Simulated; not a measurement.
Gas-phase reaction (SMILES): CCNCC [N-ethylethanamine] → [CH2]CNCC + H atom; the C-H bond at the site shown breaks (other sites are not compared here).

Each molecule is optimised on its own at B3LYP-D3(BJ)/def2-TZVP, one conformer each, not searched for the lowest. Cores are frozen in the correlated levels unless marked. Open shells are spin-unrestricted. Spin-orbit coupling is left out. No relativistic terms. Basis-set limits of correlation are two-point, X^-3; Hartree-Fock from the larger set. Thermal terms are rigid-rotor harmonic-oscillator values from B3LYP-D3(BJ) frequencies at 298.15 K and 1 atm. 1 Eh = 627.5095 kcal/mol. Atoms have translation alone.

| species | E, CCSD(T)/CBS(cc-pVTZ,cc-pVQZ) (Eh) | E, r2SCAN-D4/def2-TZVPD (unnamed code + dftd4) (Eh) | H - E (Eh) |
|---|---|---|---|
| CCNCC | -213.51333 | -213.73738 | 0.15687 |
| [CH2]CNCC | -212.83873 | -213.07232 | 0.14214 |
| H atom | -0.49995 | -0.49993 | 0.00236 |

**Question.** Work out ΔE and ΔH at 298.15 K at the first level, then ΔH at the second.

**Answer.** 
1. ΔE = [(-212.83873) + (-0.49995)] - [(-213.51333)] = 0.17465 Eh = 109.6 kcal/mol at CCSD(T)/CBS(cc-pVTZ,cc-pVQZ).
2. The terms H - E add up to -0.01237 Eh, so ΔH = (0.17465 + (-0.01237))×627.5095 = 101.8 kcal/mol.
3. At r2SCAN-D4/def2-TZVPD the same steps give ΔE = 103.6 and ΔH = 95.9 kcal/mol, a shift of about -6 from the first level.
4. These values are not checked against measurement here, since the tables used lack a sound gas-phase enthalpy of formation for at least one species.
